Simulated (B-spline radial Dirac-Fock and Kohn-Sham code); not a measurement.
Binding energies of Lr⁵⁹⁺

System: the Lr⁵⁹⁺ ion, configuration [Kr] 4d8; nuclear rms radius 5.9465 fm (A = 266).

Model: Dirac-Fock energy differences between relaxed states, corrected for Breit and QED terms. Program: an atomic code on a B-spline grid. Correlation and solid-state effects are left out. Energies are counted from the vacuum level. Subshells whose hole state is unreliable or did not converge are left out.

All terms are in eV, carry their sign (relaxation lowers the binding energy) and add up to the binding energy; ⟨r⟩ is the mean radius of the orbital in the initial state.

```
  subshell  −ε (Koopmans)  relaxation    Gaunt  retardation      QED  binding energy  ⟨r⟩ (bohr)
    K (1s)       157461.1      -79.75  -799.01        78.26  -385.87        156274.8       0.011
   L1 (2s)        33601.3      -33.61  -106.38         8.93   -69.12         33401.1       0.047
L2 (2p1/2)        32624.3      -40.24  -175.20        14.89    -9.90         32413.9       0.037
L3 (2p3/2)        25785.7      -31.71  -104.23        26.33    -9.98         25666.1       0.049
   M1 (3s)        11209.4       -9.88   -24.00         2.21   -16.43         11161.3       0.122
M2 (3p1/2)        10767.4      -11.26   -37.85         2.61    -2.90         10718.0       0.114
M3 (3p3/2)         9096.5       -8.53   -22.52         5.86    -2.97          9068.3       0.134
   N1 (4s)         5076.5       -1.73    -7.86         0.85    -5.26          5062.4       0.250
N2 (4p1/2)         4868.8       -1.93   -11.96         0.93    -0.89          4854.9       0.245
N3 (4p3/2)         4324.8       -1.43    -7.08         2.01    -0.98          4317.3       0.275
 N4,5 (4d)         3955.4       -1.57    -4.27         0.70     0.13          3950.4       0.271
```

For the deepest level, K (1s), the Breit terms make up -0.461 % of the binding energy, QED -0.247 % and orbital relaxation -0.051 %.

Spin-orbit splittings: 2p 6747.8 eV, 3p 1649.6 eV, 4p 537.7 eV.

Going to the tabulated ground configuration of the next ion removes an electron from N4,5 (4d), computed at 3950.4 eV. NIST lists 3906 ± 7 eV as the ionisation energy of this species (theoretical), -44.39 eV from the computed value. Where a p, d or f shell is open in either ion the computed value averages over both j values and all terms, while the table refers to the lowest levels; that difference holds spin-orbit splitting (largest in heavy or highly charged ions), term energies where several electrons share open shells, and correlation, and it can reach 10 % or more.
